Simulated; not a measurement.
P+, configuration [Ne] 3s2 3p2. Calculated with a radial shooting solver on a logarithmic mesh with Libxc functionals: scalar-relativistic Kohn-Sham, HCTH/407, spin-polarised, spherical densities, point nucleus; open shells are filled with parallel spins first.

Unscreened Slater integrals over Kohn-Sham orbitals (eV). They are taken over the spin-up orbitals. Empty in this configuration: 3d.

integral,value
"F0(3p,3p)",11.815
"F2(3p,3p)",6.0496
"F0(3p,3s)",12.602
"G1(3p,3s)",8.3850
"F0(3p,2p)",16.006
"F2(3p,2p)",2.5183
"G0(3p,2p)",1.0038
"G2(3p,2p)",0.98273
"F0(3p,2s)",15.858
"G1(3p,2s)",0.77492
"F0(3p,3d)",8.5636
"F2(3p,3d)",3.7271
"G1(3p,3d)",4.4989
"G3(3p,3d)",2.6518
"F0(3s,3s)",13.576
"F0(3s,2p)",17.969
"G1(3s,2p)",1.2481
"F0(3s,2s)",17.843
"G0(3s,2s)",0.99658
"F0(3s,3d)",8.8809
"G2(3s,3d)",3.0526
"F0(2p,2p)",51.786
"F2(2p,2p)",23.887
"F0(2p,2s)",49.279
"G1(2p,2s)",29.310
"F0(2p,3d)",9.7832
"F2(2p,3d)",0.81638
"G1(2p,3d)",0.35599
"G3(2p,3d)",0.19794
"F0(2s,2s)",47.636
"F0(2s,3d)",9.7816
"G2(2s,3d)",0.27300
"F0(3d,3d)",6.9295
"F2(3d,3d)",3.2154
"F4(3d,3d)",2.0021

Derived for the open shells (J is the average intra-shell exchange parameter used in DFT+U). 3p: J = F2/5 = 1.210 eV; in LS coupling 1D lies 6 F2/25 = 1.452 eV above 3P.

The calculation behind this took 0.2 s on one thread of Arm Neoverse N1. The host was shared, so the time is rough.
